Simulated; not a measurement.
Reactions of C5H14N2, SMILES `CN(C)CN(C)C`.

Gas-phase electronic energies from the program, PBE0-D4/def2-TZVP geometries. CBS: MP2 limit from def2 TZ/QZ plus the TZ coupled-cluster correction, frozen cores. This one scheme is used for every species, atoms too. For atomizations the MP2-based limit and the directly extrapolated one differ by several kJ/mol either way, and by 10 to 25 for some Ge, Se and Sn compounds, so smaller differences from it don't rank the levels. Functionals use def2-TZVPP. No spin–orbit coupling; open shells (•) take unrestricted orbitals. Spin–orbit coupling would lower the free atoms: a little for C. One conformer a species, not always the lowest.

| reaction | PBE-D4 (kJ/mol) | B97M-V (kJ/mol) | revPBE-D4 (kJ/mol) | CCSD(T)/CBS(def2) (kJ/mol) |
| --- | --- | --- | --- | --- |
| `CN(C)CN(C)C` → `CN(C)CCCN` | -29 | -31 | -27 | -36 |
| `CN(C)CN(C)C` + H₂O → `CN(C)CO` + dimethylamine | 24 | 23 | 29 | 31 |
| `CN(C)CN(C)C` + H–F → `CN(C)CF` + dimethylamine | 5 | 4 | 13 | 18 |
| `CN(C)CN(C)C` + H₂ → `CN(C)C` + dimethylamine | -52 | -59 | -45 | -54 |
| `CN(C)CN(C)C` → 5 C• + 14 H• + 2 N• | 8166 | 7990 | 7989 | 7983 |

Largest T1 diagnostic: 0.011, for `CN(C)CF`.

Wall-clock times of runs on species here: PBE0-D4/def2-TZVP vibrational analysis (7 runs), 0.15 s to 3.4 min each. They ran on 2 to 4 threads of various Arm Neoverse and Intel Xeon processors (where recorded). Some shared hosts; development build.
